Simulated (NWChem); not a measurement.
|  | SMILES | formula | geometry optimised at |
|---|---|---|---|
| A | CCB(O)F | C2H6BFO | B3LYP/6-31G* (spherical d) |
| B | CB(O)CF | C2H6BFO | B3LYP/6-31G* (spherical d) |
| C | C1=C[SiH2]OC1 | C3H6OSi | PBE0/def2-SVP |
| D | [C@@H]1([SiH3])C=CO1 | C3H6OSi | PBE0/def2-SVP |

Question: Rank by dipole moment, lowest first, as NWChem gives it at BLYP/def2-TZVP. Flexible species stand in one conformer each, which need not be the lowest.

Answer: D (1.07 D), B (1.39 D), C (1.66 D), A (2.73 D)
